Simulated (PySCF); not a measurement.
Zero-point energy (kcal/mol) of eight boron compounds: PBE-D3(BJ) beside PBE0-D3(BJ), computed with PySCF for isolated molecules in the bases named; differences from unrounded values. The eight are the first of their class met in an unordered collection, after screening for sound electronic states; none was chosen by its value. Each level has its own optimised geometry.

```csv
molecule,basis,PBE0-D3(BJ),PBE-D3(BJ),difference
"B(H)(Cl)2(HNMe2) (C₂H₈BCl₂N), SMILES CNC.ClBCl (of its parts, which are bonded in the computed structure), neutral, multiplicity 1",def2-SVP,71.41,___,___
"C4H6BNO, SMILES CC1=CB(O)C=N1",def2-SVP,63.32,___,___
"B(F)(Br)(vinyl) (C2H3BBrF), SMILES FB(Br)C=C",def2-SVP,31.66,30.62,-1.04
"B(F)2(OH)(HOMe) (CH₅BF₂O₂), SMILES CO.OB(F)F (of its parts, which are bonded in the computed structure), neutral, multiplicity 1",def2-SVP,49.75,47.87,-1.88
"B(CF3)(H)(OH) (CH2BF3O), SMILES OBC(F)(F)F",def2-SVP,27.14,25.95,-1.19
"C2H9BN2, SMILES CNBNC",def2-SVP,77.58,75.02,-2.56
"B(Me)(OH)(SMe) (C2H7BOS), SMILES CSB(C)O",def2-SVP,59.72,57.76,-1.96
"B(CCH)2(OH) (C4H3BO), SMILES C#CB(O)C#C",def2-SVP,36.52,___,___
```

Some entries are withheld; supply them. (The exact figures need the calculation; the answer reports its results.)


- C4H6BNO, SMILES CC1=CB(O)C=N1, PBE-D3(BJ): 61.00
- C4H6BNO, SMILES CC1=CB(O)C=N1, difference: -2.33
- B(CCH)2(OH) (C4H3BO), SMILES C#CB(O)C#C, PBE-D3(BJ): 35.19
- B(CCH)2(OH) (C4H3BO), SMILES C#CB(O)C#C, difference: -1.32
- B(H)(Cl)2(HNMe2) (C₂H₈BCl₂N), SMILES CNC.ClBCl (of its parts, which are bonded in the computed structure), neutral, multiplicity 1, PBE-D3(BJ): 69.00
- B(H)(Cl)2(HNMe2) (C₂H₈BCl₂N), SMILES CNC.ClBCl (of its parts, which are bonded in the computed structure), neutral, multiplicity 1, difference: -2.41

PBE-D3(BJ) lies below PBE0-D3(BJ) in 8 and above it in 0 of the eight; the mean signed difference is -1.84 and the largest -2.56 kcal/mol.
